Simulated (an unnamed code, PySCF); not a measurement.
Gas-phase reaction (SMILES): N[Si](N)(N)Cl + [H][H] (H2) -> N[SiH](N)N + Cl (HCl); hydrogen cleaves one Si-Cl bond, a model of a ligand-exchange step.

Structures are relaxed separately at B3LYP-D3(BJ)/def2-TZVP in the unnamed code, one conformer each, not searched for the lowest. Correlated levels leave the core frozen unless marked. No spin-orbit coupling. No relativistic terms. CBS marks a two-point X^-3 extrapolation of the correlation energy; Hartree-Fock from the larger set. Thermal terms are rigid-rotor harmonic-oscillator values from B3LYP-D3(BJ) frequencies (PySCF) at 298.15 K and 1 atm. 1 Eh = 627.5095 kcal/mol.

| species | E, CCSD(T)/CBS(aug-cc-pV(T+d)Z,aug-cc-pV(Q+d)Z) (unnamed code) (Eh) | E, wB97M-V/def2-TZVPD (unnamed code) (Eh) | H - E (Eh) | G - E (Eh) |
|---|---|---|---|---|
| N[Si](N)(N)Cl | -916.73333 | -917.72408 | 0.08978 | 0.04656 |
| [H][H] (H2) | -1.17444 | -1.16077 | 0.01336 | -0.00144 |
| N[SiH](N)N | -457.49296 | -458.05765 | 0.09539 | 0.05865 |
| Cl (HCl) | -460.37804 | -460.79070 | 0.01000 | -0.01120 |

Q: Work out ΔE and ΔH, ΔG, ΔS and the equilibrium constant at 298.15 K at the first level, then ΔH at the second.

A: 
1. ΔE = [(-457.49296) + (-460.37804)] - [(-916.73333) + (-1.17444)] = 0.03677 Eh = 23.1 kcal/mol at CCSD(T)/CBS(aug-cc-pV(T+d)Z,aug-cc-pV(Q+d)Z).
2. The terms H - E add up to 0.00225 Eh, so ΔH = (0.03677 + (0.00225))×627.5095 = 24.5 kcal/mol.
3. The terms G - E add up to 0.00233 Eh, so ΔG = 24.5 kcal/mol, and ΔS = (0.00225 - (0.00233))×627509.5/298.15 = -0.2 cal/(mol K).
4. log10 K = -ΔG/(RT ln 10) = -18.0, with RT ln 10 = 1.3642 kcal/mol.
5. At wB97M-V/def2-TZVPD the same steps give ΔE = 22.9 and ΔH = 24.3 kcal/mol, a shift of -0.2 from the first level.
6. These values are not checked against measurement here, since the tables used lack a sound gas-phase enthalpy of formation for at least one species.
